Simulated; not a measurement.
Gas-phase electronic energies from the program, PBE0-D4/def2-TZVP geometries. CBS: MP2 limit from def2 TZ/QZ plus the TZ coupled-cluster correction, frozen cores. This one scheme is used for every species. Functionals use def2-TZVPP. def2 core potentials past Kr. For Mo outer-core shells are correlated without core-valence functions, which leaves a few kJ/mol of doubt a bond. One conformer a species, not always the lowest.

Reaction (ligand exchange at a Mo–C bond): `[CH3][Mo](=[S])(=[S])[Cl]` + NH₃ → `[NH2][Mo](=[S])(=[S])[Cl]` + CH₄

`[CH3][Mo](=[S])(=[S])[Cl]`:

Z-matrix (Å, degrees):
```
C
Mo 1 2.080
H 1 1.095 2 106.8
H 1 1.090 2 113.0 3 120.7
H 1 1.094 2 106.9 3 -118.5
S 2 2.088 1 104.2 3 -178.5
S 2 2.088 1 104.2 3 -63.6
Cl 2 2.238 1 110.7 3 59.0
```

NH₃:

Cartesian coordinates in Å:
```
N -0.070 -0.226 0.153
H 0.629 0.341 0.617
H 0.310 -0.485 -0.750
H -0.869 0.370 -0.021
```

`[NH2][Mo](=[S])(=[S])[Cl]`:

Cartesian coordinates in Å:
```
N 0.446 -1.019 -0.508
Mo -0.239 0.567 0.277
S -0.244 0.319 2.356
S -2.186 0.861 -0.439
Cl 1.053 2.328 -0.279
H 1.058 -1.660 -0.023
H 0.113 -1.396 -1.384
```

CH₄:

Cartesian coordinates in Å:
```
C 0.000 0.000 0.000
H -0.513 0.777 -0.566
H -0.306 -0.979 -0.368
H -0.258 0.088 1.055
H 1.077 0.113 -0.121
```

```
                    species  BHLYP-D4 energy (Eh)
`[CH3][Mo](=[S])(=[S])[Cl]`           -1364.74443
                        NH₃             -56.54789
`[NH2][Mo](=[S])(=[S])[Cl]`           -1380.82344
                        CH₄             -40.50336
```

Q: Work out ΔE.

A: ΔE = (-1380.82344) + (-40.50336) − (-1364.74443) − (-56.54789) = -0.03448 Eh = -0.94 eV. CCSD(T)/CBS gives -0.88 eV.

Largest T1 diagnostic among the species: 0.025, so the coupled-cluster value is less sure than usual.

At CCSD(T), def2-SVP lies −0.17 eV from the extrapolated value and def2-TZVPP −0.01 eV. From BLYP to BHLYP (50 % exact exchange), in def2-TZVPP and without D4, ΔE moves by +0.08 eV. Leaving LDA and LC-ωPBE aside and taking each functional with its dispersion term where it has one, the values, not all of them listed here, spread over 0.12 eV, from BLYP-D4 to ωB97M-V. LDA lies −0.03 eV from PBE without D4.

Wall-clock times of runs on species here (4 to 8 atoms): BLYP-D4/def2-TZVPP single point (4 runs), 0.25 to 3.8 s each; BHLYP-D4/def2-TZVPP single point (4 runs), 0.25 to 6 s each; CCSD(T)/def2-SVP single point (4 runs), 0.2 to 14 s each; B97M-V/def2-TZVPP single point (4 runs), 1 to 14 s each; PBE0-D4/def2-TZVP relaxation (4 runs), 0.85 to 37 s each; CCSD(T)/def2-TZVPP single point (4 runs), 0.55 s to 5.5 min each. They ran on 2 to 4 threads of various AMD EPYC and Arm Neoverse processors (where recorded). Some hosts were shared with other jobs. The program was a development build.
